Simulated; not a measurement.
The numbers below are computed, except where a source is named.
Species: Fm I. Configuration: [Rn] 5f12 7s2 (the NIST ground configuration). Code: a radial shooting solver on a logarithmic mesh with Libxc functionals. Model: Dirac Kohn-Sham, LDA (Slater exchange, Perdew-Wang correlation), spin-unpolarised, spherical densities, finite nucleus; open shells fill j = l - 1/2 first; Fermi nuclear charge, rms radius 5.89 fm (estimated from 0.836 A^(1/3) + 0.57 fm).

Normalised radial functions P(r) = r R(r) (large component), r in bohr:

r	6p1/2	6p3/2	5f5/2
0.001114	0.0196	0.0019	0.0000
0.001546	0.0261	0.0035	0.0000
0.002129	0.0348	0.0062	0.0000
0.002932	0.0466	0.0107	0.0000
0.004037	0.0629	0.0184	0.0000
0.00556	0.0848	0.0308	0.0000
0.007718	0.1138	0.0505	0.0001
0.01063	0.1469	0.0783	0.0003
0.01464	0.1787	0.1136	0.0010
0.02016	0.1945	0.1493	0.0030
0.02776	0.1695	0.1667	0.0085
0.03853	0.0736	0.1339	0.0234
0.05307	-0.0878	0.0262	0.0585
0.07308	-0.2406	-0.1328	0.1323
0.1006	-0.2314	-0.2270	0.2611
0.1386	0.0310	-0.1067	0.4289
0.1924	0.3416	0.1959	0.5433
0.2649	0.2399	0.3013	0.4332
0.3649	-0.2829	-0.0425	0.0111
0.5025	-0.5239	-0.4408	-0.5734
0.692	0.0125	-0.2529	-0.9760
0.9529	0.7723	0.4137	-0.9920
1.323	0.9886	0.8721	-0.7311
1.822	0.6667	0.7941	-0.4334
2.509	0.2758	0.4503	-0.2147
3.455	0.0682	0.1644	-0.0898
4.758	0.0090	0.0361	-0.0306
6.605	0.0005	0.0038	-0.0075
9.096	0.0000	0.0002	-0.0012
12.53	0.0000	0.0000	-0.0001

6p1/2: eigenvalue -36.586 eV, 4 radial nodes at r = 0.0451, 0.135, 0.311, 0.689 bohr, <r> = 1.40 bohr, 90 % of the charge inside 2.03 bohr. 6p3/2: eigenvalue -21.924 eV, 4 radial nodes at r = 0.0561, 0.157, 0.355, 0.789 bohr, <r> = 1.70 bohr, 90 % of the charge inside 2.49 bohr. 5f5/2: eigenvalue -6.037 eV, 1 radial node at r = 0.367 bohr, <r> = 1.11 bohr, 90 % of the charge inside 1.79 bohr.

Cost: the calculation behind this took 0.2 s (wall time) on one thread (processor not recorded).
